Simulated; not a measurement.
Coulomb parameter of the 5f shell of the berkelium ion Bk+ in the model configuration [Rn] 5f8 7s1 7p1, as a second difference U = [E(n + 0.25) + E(n - 0.25) - 2 E(n)] / (0.25)^2 with all orbitals relaxed. "Bare": the charge of the atom changes with n. "Screened": the 7p shell takes up the change at fixed total charge, which measures U(5f,5f) + U(7p,7p) - 2 U(5f,7p). Method: scalar-relativistic Kohn-Sham, r2SCAN, spin-unpolarised, spherical densities, finite nucleus; meta-GGA in the generalised Kohn-Sham scheme; Fermi nuclear charge, rms radius 5.82 fm (estimated from 0.836 A^(1/3) + 0.57 fm); computed with a radial shooting solver on a logarithmic mesh with Libxc functionals.

case                     configuration  E - E(n) (eV)
start                 [Rn] 5f8 7s1 7p1          0.000
bare +0.25         [Rn] 5f8.25 7s1 7p1         -3.886
bare -0.25         [Rn] 5f7.75 7s1 7p1          4.697
screened +0.25  [Rn] 5f8.25 7s1 7p0.75         -2.452
screened -0.25  [Rn] 5f7.75 7s1 7p1.25          2.813

U(bare) = 12.977 eV, U(screened by 7p) = 5.783 eV, against the Slater integral F0(5f,5f) = 21.258 eV with frozen orbitals.

Cost: 5 timed runs behind this took 0.19 to 0.2 s of wall time each (median 0.2 s), on one thread (processor not recorded).
